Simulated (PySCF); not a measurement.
H6InP, neutral, multiplicity 1. Atoms are numbered in the order given.

```xyz
8

In     0.0000     0.0000     0.7537
H      1.4981     0.8649     0.9024
H     -1.4981     0.8649     0.9024
H      0.0000    -1.7298     0.9024
P      0.0000     0.0000    -2.0855
H      1.0599    -0.6119    -2.7855
H      0.0000     1.2239    -2.7855
H     -1.0599    -0.6119    -2.7855
```
Charge 0, spin multiplicity 1.

Coordinates come from a B3LYP-D3(BJ)/def2-TZVP optimisation. The def2 effective core potentials stand for the cores of In; spin–orbit coupling is left out.

Method: B3LYP/def2-TZVPD run with PySCF.

Mulliken values depend strongly on the basis, most of all with diffuse functions as here. ESP charges are fitted to the potential on shells at 1.4 to 2.0 van der Waals radii. Atomic charges (e):

```csv
atom,Mulliken,ESP fit
In1,0.53,?
H2,-0.21,?
H3,-0.21,?
H4,-0.21,?
P5,-0.16,?
H6,0.09,?
H7,0.09,?
H8,0.09,?
```

Problem. Complete the blanks. (The exact figures need the calculation; the answer reports its results.)

Solution. 
- In1, ESP fit: 0.54
- H2, ESP fit: -0.24
- H3, ESP fit: -0.24
- H4, ESP fit: -0.24
- P5, ESP fit: 0.04
- H6, ESP fit: 0.05
- H7, ESP fit: 0.05
- H8, ESP fit: 0.05
